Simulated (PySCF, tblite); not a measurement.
Isomers of C6H7O (doublet state). Computed with GFN2-xTB (tblite): harmonic, unscaled wavenumbers at the GFN2-xTB geometry, gas phase. Errors from tens to a few hundred cm⁻¹ against measured bands are possible. One conformer each. Open shells enter through the occupations alone, without spin polarisation, and single modes of such species can be off by tens of per cent.

Electronic energies: B3LYP/pcH-1 single points on the GFN2-xTB geometries (PySCF, gas phase).

```json
{"SMILES": "C[C@H]1C=C[CH]C1=O", "electronic energy, lowest = 0 (kcal/mol)": "0.0"}
{"SMILES": "[CH2]C(=O)C(=C)C=C", "electronic energy, lowest = 0 (kcal/mol)": "32.3"}
{"SMILES": "C[C](C)C#CC=O", "electronic energy, lowest = 0 (kcal/mol)": "32.9"}
{"SMILES": "CC1=CC[CH]C1=O", "electronic energy, lowest = 0 (kcal/mol)": "5.7"}
{"SMILES": "C=C[CH]C(=O)C=C", "electronic energy, lowest = 0 (kcal/mol)": "15.4"}
```

**Question.** How do GFN2-xTB zero-point energies change the relative energies?

**Answer.** 
```json
{"SMILES": "C[C@H]1C=C[CH]C1=O", "ZPE (kcal/mol)": "69.1", "of it from modes above 1550 cm⁻¹": "33.1", "electronic (kcal/mol)": "0.0", "with ZPE, lowest = 0 (kcal/mol)": "0.0", "lowest mode (cm⁻¹)": "89", "rings": "1"}
{"SMILES": "CC1=CC[CH]C1=O", "ZPE (kcal/mol)": "68.3", "of it from modes above 1550 cm⁻¹": "35.0", "electronic (kcal/mol)": "5.7", "with ZPE, lowest = 0 (kcal/mol)": "4.9", "lowest mode (cm⁻¹)": "66", "rings": "1"}
{"SMILES": "C=C[CH]C(=O)C=C", "ZPE (kcal/mol)": "66.9", "of it from modes above 1550 cm⁻¹": "35.7", "electronic (kcal/mol)": "15.4", "with ZPE, lowest = 0 (kcal/mol)": "13.2", "lowest mode (cm⁻¹)": "55", "rings": "0"}
{"SMILES": "[CH2]C(=O)C(=C)C=C", "ZPE (kcal/mol)": "66.1", "of it from modes above 1550 cm⁻¹": "35.8", "electronic (kcal/mol)": "32.3", "with ZPE, lowest = 0 (kcal/mol)": "29.4", "lowest mode (cm⁻¹)": "68", "rings": "0"}
{"SMILES": "C[C](C)C#CC=O", "ZPE (kcal/mol)": "66.6", "of it from modes above 1550 cm⁻¹": "35.1", "electronic (kcal/mol)": "32.9", "with ZPE, lowest = 0 (kcal/mol)": "30.4", "lowest mode (cm⁻¹)": "43", "rings": "0"}
```

The zero-point energies span 3.0 kcal/mol, from `[CH2]C(=O)C(=C)C=C` to `C[C@H]1C=C[CH]C1=O`. The order is unchanged.

**Question.** And how do the electronic energies of GFN2-xTB itself compare?

**Answer.** `C[C@H]1C=C[CH]C1=O` 0.0; `CC1=CC[CH]C1=O` 7.8; `C=C[CH]C(=O)C=C` 34.8; `[CH2]C(=O)C(=C)C=C` 49.1; `C[C](C)C#CC=O` 35.8 kcal/mol, lowest = 0. Against the energies above, taken from the same isomer `C[C@H]1C=C[CH]C1=O`, the largest difference is 19.4 kcal/mol.

**Question.** What do entropy and thermal enthalpy add at 298.15 K and 1 bar (rigid rotor, harmonic oscillator, one conformer each)?

**Answer.** 
| SMILES | point group | symmetry number | S (cal/(mol K)) | H − H(0) (kcal/mol) | ZPE + H − H(0) − TS (kcal/mol) |
| --- | --- | --- | --- | --- | --- |
| C[C@H]1C=C[CH]C1=O | C1 | 1 | 81.7 | 4.78 | 49.6 |
| CC1=CC[CH]C1=O | Cs | 1 | 83.5 | 5.00 | 48.4 |
| C=C[CH]C(=O)C=C | Cs | 1 | 88.3 | 5.56 | 46.1 |
| [CH2]C(=O)C(=C)C=C | C1 | 1 | 87.6 | 5.60 | 45.6 |
| C[C](C)C#CC=O | Cs | 1 | 96.5 | 6.35 | 44.2 |

S holds R ln(2S + 1) for the spin.

Wall time of the runs with 14 atoms in the input: PySCF (5 runs), 40 to 68 s each. They ran on one thread of various AMD EPYC and Arm Neoverse processors. The hosts were shared, so the times are rough.
